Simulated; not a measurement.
Species: Pa55+. Configuration: [Kr]. Calculated with a radial shooting solver on a logarithmic mesh with Libxc functionals: non-relativistic Kohn-Sham, PBE, spin-polarised, spherical densities, point nucleus; relativity is left out, which matters for an element this heavy.

Unscreened Slater integrals over Kohn-Sham orbitals (eV). They are taken over the spin-up orbitals. Empty in this configuration: 4d.

F0(4p,4p): 75.217
F2(4p,4p): 39.167
F0(4p,4s): 74.560
G1(4p,4s): 49.874
F0(4p,3d): 95.467
F2(4p,3d): 27.484
G1(4p,3d): 8.8405
G3(4p,3d): 8.9604
F0(4p,3p): 93.063
F2(4p,3p): 30.144
G0(4p,3p): 8.0040
G2(4p,3p): 9.7089
F0(4p,4d): 76.769
F2(4p,4d): 39.101
G1(4p,4d): 46.731
G3(4p,4d): 30.464
F0(4s,4s): 73.982
F0(4s,3d): 93.672
G2(4s,3d): 8.3038
F0(4s,3p): 91.421
G1(4s,3p): 9.3971
F0(4s,4d): 76.051
G2(4s,4d): 35.331
F0(3d,3d): 176.55
F2(3d,3d): 91.240
F4(3d,3d): 59.009
F0(3d,3p): 160.93
F2(3d,3p): 76.821
G1(3d,3p): 79.713
G3(3d,3p): 53.855
F0(3d,4d): 100.18
F2(3d,4d): 30.877
F4(3d,4d): 15.728
G0(3d,4d): 9.5378
G2(3d,4d): 12.448
G4(3d,4d): 9.9265
F0(3p,3p): 151.75
F2(3p,3p): 76.555
F0(3p,4d): 96.715
F2(3p,4d): 31.793
G1(3p,4d): 8.4273
G3(3p,4d): 8.4813
F0(4d,4d): 78.790
F2(4d,4d): 40.171
F4(4d,4d): 27.466

Time and hardware: the calculation behind this took 0.19 s on one thread (processor not recorded).
